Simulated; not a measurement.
**Question.** Name a neutral molecule of B, C, O and H with HOMO energy (ωB97M-V/def2-TZVPP) between -10.95 and -10.65 eV and HOMO–LUMO gap (B3LYP/def2-TZVPP) between 7.65 and 7.95 eV (PBE0-D4/def2-TZVP geometry).

**Answer.** `BOC(C)C` (-10.85 eV, 7.74 eV); `BOCC` (-10.89 eV, 7.75 eV). Other molecules can fit too; these were computed, each in one conformer that needn't be the lowest.

B3LYP here is the variant with VWN-RPA as its local correlation; programs differ in this.

Wall-clock times of runs on species here: PBE0-D4/def2-TZVP vibrational analysis (2 runs), 76 s to 2.8 min each. They ran on 4 threads of Arm Neoverse V1 (where recorded). Some shared hosts; development build.
